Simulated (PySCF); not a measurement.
Ligands exchanged one at a time, Al Br-I. Gas-phase values, no solvent. Strings in code marks are SMILES.

The S1–T1 gap (TDA) from two functionals at the same geometries (PBE0-D3(BJ)/def2-TZVP), both in PySCF: PBE-D3(BJ)/def2-TZVP and ωB97X-D3(BJ)/def2-TZVP. Excitations are Tamm–Dancoff values on a coarser integration grid. The basis has no diffuse functions, so Rydberg states are missing or too high. Spin–orbit coupling is left out; in the iodides it can be as large as these gaps and mixes singlets with triplets.

| species | PBE-D3(BJ)/def2-TZVP (eV) | ωB97X-D3(BJ)/def2-TZVP (eV) |
|---|---|---|
| 0 of 3 Br replaced by I | 0.24 | 0.30 |
| 1 of 3 Br replaced by I (`[Al]([Br])([Br])[I]`) | 0.27 | 0.36 |
| 2 of 3 Br replaced by I (`[Br][Al]([I])[I]`) | 0.26 | 0.31 |
| 3 of 3 Br replaced by I | 0.24 | 0.25 |

Over these rows, drawn at random from the members with no instability flagged (it was tested for open shells, ions and some series alone), PBE minus ωB97X-D3(BJ): mean -0.06 eV, from -0.10 eV to -0.02 eV.
